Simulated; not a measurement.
Species: Og I. Configuration: [Rn] 5f14 6d10 7s2 7p6 (a chosen configuration; the ground configuration is not known).

Method: scalar-relativistic Kohn-Sham, PW91, spin-polarised, spherical densities, finite nucleus; Fermi nuclear charge, rms radius 6.14 fm (estimated from 0.836 A^(1/3) + 0.57 fm); computed with a radial shooting solver on a logarithmic mesh with Libxc functionals.

Energy parts (eV):
part                       energy
total                 -1473782.02
kinetic                2056591.29
electron-nucleus      -4022100.67
Hartree                 512395.04
exchange-correlation    -20667.69

Orbitals (lengths in bohr, moments of r in powers of bohr; <r^-3> diverges for s and p1/2; r(max) is where P^2 peaks; r(90%) holds 90 % of the orbital's charge):
orbital  occ.  eigenvalue (eV)    r(max)  r(90%)  <r^-3>   <1/r>
1s          2        -222705.8  0.004488  0.0170       -   217.3
2s          2        -46629.91   0.03068  0.0591       -   51.20
2p          6        -33541.03   0.02960  0.0640  151000   33.78
3s          2        -12673.80   0.08998   0.145       -   17.90
3p          6        -9209.028    0.1006   0.164   40700   13.26
3d         10        -7341.413   0.08393   0.157    3268   11.78
4s          2        -3733.313    0.2001   0.298       -   7.770
4p          6        -2615.273    0.2291   0.343   12100   6.068
4d         10        -1906.825    0.2324   0.363   922.8   5.389
4f         14        -1279.582    0.1949   0.353   216.4   5.008
5s          2        -1033.095    0.3962   0.571       -   3.701
5p          6        -655.5818    0.4618   0.675    3605   2.939
5d         10        -391.8535    0.5062   0.767   247.8   2.520
6s          2        -221.8366    0.7668    1.12       -   1.741
5f         14        -154.9621    0.5453   0.908   45.69   2.114
6p          6        -112.0398    0.9348    1.41   836.8   1.332
6d         10         -36.1389     1.147    1.89   41.31  1.0000
7s          2         -27.8301     1.615    2.55       -  0.7268
7p          6          -7.1669     2.263    3.98   93.46  0.4691

The highest occupied level is 7p at -7.167 eV. Summed over all electrons, <r^2> = 97.60 bohr^2, which gives a Langevin (diamagnetic) susceptibility term of -77.3 x 10^-6 cm^3/mol. The electron density at the nucleus is 7.185e+07 e/bohr^3 (large components only). The density falls to 0.001 e/bohr^3 at r = 4.77 bohr.

Timing: the run behind this needed 4.2 s on one thread (processor not recorded).
